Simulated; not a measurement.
The numbers below are computed, except where a source is named.
Bk16+, 81 electrons, occupied as [Hg] 5f1.

Code: a radial shooting solver on a logarithmic mesh with Libxc functionals. Model: Dirac Kohn-Sham, PBE, spin-unpolarised, spherical densities, finite nucleus; open shells fill j = l - 1/2 first; Fermi nuclear charge, rms radius 5.82 fm (estimated from 0.836 A^(1/3) + 0.57 fm).

Energy parts (eV):
| part | energy |
|---|---|
| total | -874193.70 |
| kinetic | 1102813.23 |
| electron-nucleus | -2260590.66 |
| Hartree | 297637.55 |
| exchange-correlation | -14053.82 |

Orbitals (lengths in bohr, moments of r in powers of bohr):
orbital  occ.  eigenvalue (eV)      <r^2>      <r>  small-component weight
1s1/2       2        -132013.0  0.0002249  0.01261                1.44e-01
2s1/2       2        -25418.55   0.003282  0.05203                3.44e-02
2p1/2       2        -24598.76   0.002229  0.04177                3.46e-02
2p3/2       4        -19602.88   0.003388  0.05270                2.86e-02
3s1/2       2        -6758.508    0.02127   0.1358                1.19e-02
3p1/2       2        -6377.090    0.01897   0.1271                1.19e-02
3p3/2       4        -5209.801    0.02502   0.1466                1.01e-02
3d3/2       4        -4604.762    0.01864   0.1260                9.99e-03
3d5/2       6        -4375.408    0.02024   0.1317                9.56e-03
4s1/2       2        -2002.212    0.09733   0.2934                4.42e-03
4p1/2       2        -1826.009    0.09628   0.2906                4.32e-03
4p3/2       4        -1512.675     0.1224   0.3282                3.64e-03
4d3/2       4        -1232.538     0.1199   0.3227                3.42e-03
4d5/2       6        -1175.914     0.1279   0.3336                3.26e-03
4f5/2       6        -807.4869     0.1173   0.3175                2.93e-03
4f7/2       8        -792.0106     0.1211   0.3227                2.86e-03
5s1/2       2        -685.3832     0.3953   0.5950                1.53e-03
5p1/2       2        -613.0469     0.4202   0.6123                1.44e-03
5p3/2       4        -530.7904     0.5236   0.6841                1.21e-03
5d3/2       4        -422.0399     0.6093   0.7353                1.04e-03
5d5/2       6        -408.8393     0.6445   0.7565                9.89e-04
5f5/2       1        -282.2673     0.8799   0.8790                7.16e-04
5f7/2       0        -279.5495     0.9000   0.8892                7.02e-04
6s1/2       2        -312.4272      1.403    1.125                5.68e-04
6p1/2       0        -284.0621      1.547    1.181                5.25e-04
6p3/2       0        -258.7761      1.848    1.291                4.61e-04
7s1/2       0        -181.8263      3.813    1.856                2.89e-04

The highest occupied level is 5f5/2 at -282.27 eV. The configuration is held as typed, so some empty levels lie below it. The density falls to 0.001 e/bohr^3 at r = 2.14 bohr.

Time and hardware: the calculation behind this took 0.19 s on one thread (processor not recorded).
